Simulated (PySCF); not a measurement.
Cu(AsMe3)(SH), C₃H₁₀AsCuS (singlet state).
Structure used (PBE0-D3(BJ)/def2-SVP), in Å, numbered top down from 1:
```xyz
16
C3H10AsCuS angstrom
Cu     0.0958   -0.0073   -2.3264
As     0.0613    0.0149   -0.0372
C     -1.2927    1.1100    0.8236
C     -0.2001   -1.6830    0.8699
C      1.6770    0.6581    0.8279
H     -1.2208    1.0302    1.9180
H     -2.2874    0.7784    0.4962
H     -1.1589    2.1576    0.5198
H     -1.1748   -2.1018    0.5827
H      0.5841   -2.3846    0.5544
H     -0.1614   -1.5537    1.9613
H      2.5235    0.0249    0.5276
H      1.8789    1.6866    0.4975
H      1.5701    0.6354    1.9221
S      0.1768    0.0100   -4.4795
H     -1.1056   -0.4096   -4.5914
```

The calculation used PySCF 2.14.0, density-fitted response routines, TDDFT CAM-B3LYP/def2-SVPD, vertical, gas phase, core orbitals frozen in the response. The CAM-B3LYP/def2-SVPD calculation is non-relativistic and has no spin–orbit coupling, an omission that weighs most on arsenic.

Frontier orbitals with the atoms that hold most of them (Löwdin shares over 4%, at most four atoms; ? is withheld):

```json
{"orbital": "LUMO+2", "ε (eV)": "0.51", "atoms": "Cu1 32%, C5 10%, C3 10%, C4 8%"}
{"orbital": "LUMO+1", "ε (eV)": "0.44", "atoms": "Cu1 35%, As2 21%, C4 9%, C3 7%"}
{"orbital": "LUMO", "ε (eV)": "?", "atoms": "?"}
{"orbital": "HOMO", "ε (eV)": "-6.81", "atoms": "S15 78%, Cu1 13%, H16 8%"}
{"orbital": "HOMO-1", "ε (eV)": "-7.75", "atoms": "?"}
{"orbital": "HOMO-2", "ε (eV)": "-8.86", "atoms": "Cu1 55%, As2 18%, S15 12%, C5 4%"}
{"orbital": "HOMO-3", "ε (eV)": "-9.30", "atoms": "Cu1 79%, S15 8%, H16 4%, As2 4%"}
```

Q: Give the leading atoms of the LUMO.

A: Cu1 (bonded to As and S) 40%; As2 (bonded to 3 C and Cu) 20%; C5 (bonded to As and 3 H) 8%; S15 (bonded to Cu and H) 6%.

Q: Which atoms hold the HOMO-1, and with what shares?

A: S15 (bonded to Cu and H) 61%; Cu1 (bonded to As and S) 29%; H16 (bonded to S) 7%.

Q: What is the LUMO energy, and the HOMO–LUMO gap?

A: ε(LUMO) = 0.28 eV; the gap is 7.09 eV (0.2605 hartree).

Q: The HOMO–LUMO gap is 7.09 eV. Where does the response calculation put the lowest singlet, and from which orbitals?

A: S1 is at 4.28 eV (f = 0.0008), 2.81 eV below the gap, made of HOMO→LUMO (90%). 

Q: One configuration dominates each of S1, S3, S4 and S5. Which, and how do the shares of the two leading atoms of either orbital change from the occupied to the empty one?

A: 
- S1 (4.28 eV, f 0.0008), HOMO→LUMO (90%): S15 78% → 6%, Cu1 13% → 40%, As2 at most 2% → 20%; the Löwdin share of copper is 13% in HOMO and 40% in LUMO
- S3 (4.73 eV, f 0.073), HOMO→LUMO+1 (82%): S15 78% → at most 8%, Cu1 13% → 35%, As2 at most 2% → 21%; the Löwdin share of copper is 13% in HOMO and 35% in LUMO+1
- S4 (5.06 eV, f 0.036), HOMO-1→LUMO (76%): S15 61% → 6%, Cu1 29% → 40%, As2 at most 4% → 20%; the Löwdin share of copper is 29% in HOMO-1 and 40% in LUMO
- S5 (5.23 eV, f 0.043), HOMO-1→LUMO+1 (77%): S15 61% → at most 8%, Cu1 29% → 35%, As2 at most 4% → 21%; the Löwdin share of copper is 29% in HOMO-1 and 35% in LUMO+1

Orbitals of the list HOMO-3 to LUMO+2 that lie within 0.01 eV of each other are written together with a slash and their weights summed (≥ marks a lower bound); for degenerate orbitals outside that list single weights are arbitrary.

The TDDFT CAM-B3LYP/def2-SVPD run behind this (16 atoms in its input) took 3.6 min of wall time on one thread of AMD EPYC, with a peak memory of 1.4 GiB. The host was shared, so the time is rough.
